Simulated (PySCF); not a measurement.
# C₆ coefficients of unlike pairs at UHF

Calculated with PySCF 2.14 from the dipole response of each species, C₆(A,B) = (3/π) ∫ α_A(iu) α_B(iu) du, in atomic units, from isotropic polarisabilities. For ions this is the dispersion term alone; charge-induced terms of lower order in 1/R come first.

```
species       configuration                                                                                 basis      relativity  α (bohr³)  C₆ (like pair)
     Xe           [Xe] (1S)      x2c-QZVPPall with one added diffuse shell each of s, p, d, f type (14s10p8d5f1g)   spin-free X2C      26.63           283.0
     Fr       [Rn] 7s1 (2S)  aug-cc-pwCVTZ-X2C with one added diffuse shell each of s, p, d, f type (13s12p10d6f)   spin-free X2C      529.5           10640
 Au(3+)  [Xe] 4f14 5d8 (3F)                                           aug-cc-pwCVTZ-PP with ECP60MDF (8s8p7d4f3g)  core potential      5.649           31.99
     Ca       [Ar] 4s2 (1S)                                                               dyall-av3z (25s18p5d4f)   spin-free X2C      182.8            2715
```

Question: Estimate C₆ for Ca with Xe.

Answer: The integral gives 674.5. The combination rule 2 C_A C_B / (C_A α_B/α_A + C_B α_A/α_B) gives 657.3 and the geometric mean 876.5.

No spin-orbit coupling is included.

The other pairs:

| pair | C₆ |
| --- | --- |
| Ca, Au(3+) | 165.4 |
| Fr, Xe | 1106 |
| Au(3+), Xe | 87.10 |
| Au(3+), Fr | 269.6 |
| Ca, Fr | 5075 |
